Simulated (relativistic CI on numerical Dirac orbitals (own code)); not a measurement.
Inner-shell lines of Yb XLVIII

These numbers are calculated, not measured: Dirac-Coulomb-Breit CI, KLI orbitals optimised for each configuration, QED by a radiative potential, valence Slater integrals scaled by 0.9 (own radial code, finite nucleus).

Configuration list (outside the closed core 1s2 2p6 3s2 3p6): 2s2.3d5, 2s.3d5.4p. Levels of other configurations are missing.

The table holds the strongest lines. The upper levels have an inner-shell vacancy. Auger decay, open to those above the ionisation limit, is not computed, and radiative decays to configurations outside the model are missing too. Absolute energies can be off by a few tenths of a per cent, and at this charge the scaling can make term splittings too narrow, so close lines can change order. LS names give the leading component, which can be well under half, for lower levels too. Brackets number the levels in order of energy.

| E (eV) | Upper | Lower | A (s⁻¹) | gA (s⁻¹) |
| --- | --- | --- | --- | --- |
| 10851.4 | 2s.3d5.4p 4H°_13/2 [47] | 2s2.3d5 2H_11/2 [4] | 8.27e+13 | 1.16e+15 |
| 10854.5 | 2s.3d5.4p 4K°_13/2 [90] | 2s2.3d5 2I_11/2 [12] | 7.26e+13 | 1.02e+15 |
| 10855.8 | 2s.3d5.4p 2K°_15/2 [93] | 2s2.3d5 2I_13/2 [15] | 8.45e+13 | 1.35e+15 |
| 10856.6 | 2s.3d5.4p 4G°_11/2 [104] | 2s2.3d5 2H_9/2 [19] | 6.74e+13 | 8.09e+14 |
| 10857.2 | 2s.3d5.4p 2H°_11/2 [140] | 2s2.3d5 2G_9/2 [25] | 8.06e+13 | 9.67e+14 |
| 10861.0 | 2s.3d5.4p 2I°_13/2 [214] | 2s2.3d5 2H_11/2 [30] | 8.25e+13 | 1.15e+15 |
| 10871.4 | 2s.3d5.4p 2H°_11/2 [119] | 2s2.3d5 2I_13/2 [15] | 6.92e+13 | 8.31e+14 |
| 10946.1 | 2s.3d5.4p 4G°_11/2 [158] | 2s2.3d5 2H_11/2 [4] | 8.19e+13 | 9.83e+14 |
| 10948.0 | 2s.3d5.4p 4G°_11/2 [259] | 2s2.3d5 2I_11/2 [12] | 8.07e+13 | 9.69e+14 |
| 10948.7 | 2s.3d5.4p 2I°_13/2 [268] | 2s2.3d5 2I_13/2 [15] | 8.39e+13 | 1.17e+15 |
| 10949.0 | 2s.3d5.4p 2H°_11/2 [269] | 2s2.3d5 2I_13/2 [15] | 9.87e+13 | 1.18e+15 |
| 10951.8 | 2s.3d5.4p 2H°_11/2 [391] | 2s2.3d5 2H_11/2 [30] | 7.00e+13 | 8.40e+14 |
| 10952.9 | 2s.3d5.4p 4H°_13/2 [393] | 2s2.3d5 2H_11/2 [30] | 5.89e+13 | 8.24e+14 |
| 10953.6 | 2s.3d5.4p 2G°_9/2 [395] | 2s2.3d5 2H_11/2 [30] | 9.98e+13 | 9.98e+14 |
| 10956.0 | 2s.3d5.4p 2I°_13/2 [180] | 2s2.3d5 2H_11/2 [4] | 7.88e+13 | 1.10e+15 |
| 10956.3 | 2s.3d5.4p 2H°_11/2 [195] | 2s2.3d5 2G_9/2 [6] | 8.64e+13 | 1.04e+15 |
| 10958.1 | 2s.3d5.4p 2H°_11/2 [359] | 2s2.3d5 2G_9/2 [25] | 8.95e+13 | 1.07e+15 |
| 10958.1 | 2s.3d5.4p 2K°_15/2 [296] | 2s2.3d5 2I_13/2 [15] | 9.13e+13 | 1.46e+15 |
| 10960.4 | 2s.3d5.4p 4H°_13/2 [288] | 2s2.3d5 2I_11/2 [12] | 7.75e+13 | 1.09e+15 |
| 10962.5 | 2s.3d5.4p 2I°_13/2 [412] | 2s2.3d5 2H_11/2 [30] | 6.53e+13 | 9.15e+14 |

Run time: the run behind this took 1.8 s of wall time on one thread (processor not recorded).
